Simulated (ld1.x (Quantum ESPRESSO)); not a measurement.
polonium (Po): excitation energies, all-electron against TM

```json
{"Element": "polonium (Po)", "Generator": "ld1.x (Quantum ESPRESSO) 7.5", "Type": "norm-conserving Troullier–Martins (Kleinman–Bylander form)", "Functional": "LDA (PZ)", "Relativity": "scalar-relativistic", "Frozen core": "[Xe] 4f14 5d10", "Valence charge": "6", "Reference configuration": "6s2 6p4", "Partial waves": "6p (bound): rc 1.15 bohr; 6s (bound): rc 1.35 bohr", "Local potential": "the s channel", "Core correction": "none"}
```

Energies are relative to the spin-unpolarised reference configuration 6s2 6p4; without spin polarisation the order of configurations can differ from experiment. Not all tests gave a result: 5 of 9 tests not solved or not reliable. Left out of the table: 6s2 6p3 (solver errors, printed error -5.6 meV); 6s2 6p3.5 (solver errors, printed error -1.9 meV); 6s2 6p4.3 (solver errors, printed error -95.3 eV); 6s2 6p4 (spin-polarised) (solver errors, printed error -1.7 eV); 6s2 6p3 (spin-polarised) (solver errors, printed error +1.7 eV).

Question: Give the all-electron excitation energy and the error of the potential for: 6s2 6p2; 6s2 6p1; 6s1 6p4; 6s2 6p0.

Answer:

| valence configuration | charge | ΔE all-electron (eV) | error AE − PS (meV) |
| --- | --- | --- | --- |
| 6s2 6p2 | +2 | 26.717 | +19 |
| 6s2 6p1 | +3 | 52.592 | +261 |
| 6s1 6p4 | +1 | 21.676 | +36 |
| 6s2 6p0 | +4 | 87.607 | +1397 |

Levels in the configuration 6s2 6p0:

```
level  all-electron (eV)  pseudo (eV)
   6s            -54.371      -54.019
```

An occupied level of the Bessel-basis test differs from the generator's by 0.27 Ry, so cutoffs and ghosts were not judged.

Cost: the run behind this needed 5.1 s of wall time on one thread (processor not recorded).
